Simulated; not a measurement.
An input meant for (BeO)4 ring (Be₄O₄) (charge 0, triplet).

```yaml
crystal:
  periodic: [false, false, false]
  atoms:
    - {symbol: Be, position_ang: [0.995988, -0.948674, 1.024663]}
    - {symbol: Be, position_ang: [-1.381471, -0.852614, 0.553637]}
    - {symbol: Be, position_ang: [-0.995992, 0.948681, -1.024660]}
    - {symbol: Be, position_ang: [1.381483, 0.852617, -0.553650]}
    - {symbol: O, position_ang: [-0.317752, -1.484612, 1.301033]}
    - {symbol: O, position_ang: [-1.959506, 0.079080, -0.388330]}
    - {symbol: O, position_ang: [0.317713, 1.484814, -1.300805]}
    - {symbol: O, position_ang: [1.959536, -0.079282, 0.388103]}
basis:
  gaussian: {orbitals: "6-31++G**", final_grid: {core_spheres: 1, valence_spheres: 1, degree: 5}}
magnetization: {spin_polarized: true, initial_magnetization: 2}
hamiltonian: {xc: {name: r2SCAN}}
output: {forces: true}
```

```sh
$ dft run in.yaml --threads 2 --pin off --events-out ev --progress --plain --max-ram 4352MiB
```

Shortened log:

```
Functional definition: r2SCAN
1240 factors; their error is unknown
mean field evaluation 1: about -9775.3022 eV, gradient 7.5e1 eV
mean field evaluation 2: about -9703.5510 eV, gradient 1.5e2 eV
mean field evaluation 4: about -9795.9946 eV, gradient 2.3e0 eV
mean field evaluation 8: about -9747.9420 eV, gradient 7.3e1 eV
mean field evaluation 16: about -9762.6964 eV, gradient 9.6e-1 eV
mean field evaluation 32: about -9760.8693 eV, gradient 1.3e1 eV
a density is far from that of the atoms, so the factors are made again for it
1476 factors; integrals over basis functions are off by at most 4.7e-4 eV
mean field evaluation 64: about -9760.2297 eV, gradient 1.0e1 eV
mean field -9762.70414622 eV, -358.7727599750 hartree, gradient 2.0e-5 eV, S^2 2.041340; 0 other end points of the search recorded, 0 dependent functions left out
reference -9762.70419202 eV, -358.7727616582 hartree; 25, 23 occupied and 127, 129 virtual orbitals, 1476 factors
Total energy: -9762.70419202 eV, -358.7727616582 hartree
Atom 0 at     0.995988    -0.948674     1.024663 Å, force    -1.147068     1.096282    -1.183583 eV/Å
Atom 1 at    -1.381471    -0.852614     0.553637 Å, force     1.592834     0.985632    -0.640550 eV/Å
Atom 2 at    -0.995992     0.948681    -1.024660 Å, force     1.147641    -1.096179     1.183361 eV/Å
Atom 3 at     1.381483     0.852617    -0.553650 Å, force    -1.593849    -0.986115     0.641015 eV/Å
Atom 4 at    -0.317752    -1.484612     1.301033 Å, force     0.777296     3.629870    -3.183168 eV/Å
Atom 5 at    -1.959506     0.079080    -0.388330 Å, force     4.784817    -0.192062     0.949473 eV/Å
Atom 6 at     0.317713     1.484814    -1.300805 Å, force    -0.776678    -3.632264     3.180043 eV/Å
Atom 7 at     1.959536    -0.079282     0.388103 Å, force    -4.784993     0.194837    -0.946591 eV/Å
Dipole moment:     0.000013     0.000009    -0.000008 e Å
```

Problem. Something in this input is off. What?

Solution. The integration grid is far too coarse. The calculation finished and met its thresholds. The result belongs to that input, not to the species as meant.

Time and hardware: the calculation behind this (8 atoms in its input) took 24 s of wall time on 2 threads of AMD EPYC 7R43. The host was shared, and the program was a development build.
